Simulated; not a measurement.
All-electron atom: Nd3+ in [Xe] 4f3.

Calculated with a radial shooting solver on a logarithmic mesh with Libxc functionals: Dirac Kohn-Sham, BLYP, spin-unpolarised, spherical densities, finite nucleus; open shells fill j = l - 1/2 first; Fermi nuclear charge, rms radius 4.9123 fm.

Energy parts (eV):
total: -262010.92
kinetic: 282551.87
electron-nucleus: -638439.75
Hartree: 99943.49
exchange-correlation: -6066.53

Orbitals (lengths in bohr, moments of r in powers of bohr):
orbital  occ.  eigenvalue (eV)      <r^4>
1s1/2       2        -43392.68  1.526e-06
2s1/2       2        -7041.039  0.0002480
2p1/2       2        -6663.585  0.0001551
2p3/2       4        -6143.361  0.0001966
3s1/2       2        -1551.805   0.009936
3p1/2       2        -1390.502   0.009169
3p3/2       4        -1286.693    0.01096
3d3/2       4        -1005.489   0.008222
3d5/2       6        -983.0512   0.008692
4s1/2       2        -332.8564     0.2506
4p1/2       2        -271.9206     0.2907
4p3/2       4        -249.2597     0.3462
4d3/2       4        -148.9906     0.5188
4d5/2       6        -144.9660     0.5487
4f5/2       3         -30.7495      3.681
4f7/2       0         -30.2876      3.849
5s1/2       2         -67.1336      7.810
5p1/2       2         -50.1581      12.39
5p3/2       4         -46.7640      14.96

The highest occupied level is 4f5/2 at -30.750 eV. The density falls to 0.001 e/bohr^3 at r = 3.40 bohr. Summed over all electrons, <r^2> = 37.43 bohr^2, which gives a Langevin (diamagnetic) susceptibility term of -29.6 x 10^-6 cm^3/mol. The electron density at the nucleus is 4.538e+05 e/bohr^3.

Run time: the calculation behind this took 0.12 s of wall time on one thread (processor not recorded).
